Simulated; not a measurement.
Reaction (formal exchange of groups at the Se–Si bond): `N[SiH2][SiH2][SeH]` + `C1=NCO1` → `[SeH]C1=NCO1` + `N[SiH2][SiH3]`

Isolated molecules relaxed with PBE0-D4/def2-TZVP; ΔE leaves out vibrations. CCSD(T)/CBS is the MP2 limit (def2-TZVPP, def2-QZVPP) plus CCSD(T) − MP2 in def2-TZVPP, frozen cores. This one scheme is used for every species. Functionals use def2-TZVPP. B3LYP here is the variant with VWN-RPA as its local correlation; programs differ in this. For Se outer-core shells are correlated without core-valence functions, which leaves a few kJ/mol of doubt a bond. Scalar relativity is left out up to krypton. One conformer a species, not always the lowest.

```
             level  ΔE (kcal/mol)
          B3LYP-D4           22.5
    MP2/def2-TZVPP           22.5
CCSD(T)/def2-TZVPP           22.5
     MP2/CBS(def2)           24.3
```

Question: What does CCSD(T)/CBS give? (Best estimate.)

Answer: the program gave: +24.3 kcal/mol. The listed levels differ from it by -1.8, -1.8, -1.8, 0.0 kcal/mol.

Largest T1 diagnostic among the species: 0.015.

In def2-TZVPP, CCSD(T) changes the Hartree–Fock value by −1.8 kcal/mol (the triples alone add −0.4 kcal/mol) and MP2 changes it by −1.8 kcal/mol. The D4 term adds +0.9 kcal/mol with B3LYP and +0.5 kcal/mol with PBE0; it sums over pairs of atoms, weighted by their polarisabilities, and B3LYP, whose exchange is more repulsive, gets the larger term. From PBE to PBE0 (25 % exact exchange), in def2-TZVPP and without D4, ΔE moves by +1.5 kcal/mol.

CCSD(T)/CBS has its own doubt, a few kJ/mol and more with outer-core shells, so smaller differences from it don't rank the levels.

Wall times of runs on species here (7 to 11 atoms): PBE0-D4/def2-TZVPP single point (4 runs), 1.8 to 7.5 s each on 2 to 4 threads; CCSD(T)/def2-TZVPP single point (4 runs), 6.5 s to 3.9 min each on 2 to 4 threads, plus one NVIDIA H100 GPU for one of the runs. The processor was Arm Neoverse V1 (where recorded). Some hosts and some GPUs were shared, so the times are rough. The program was a development build.
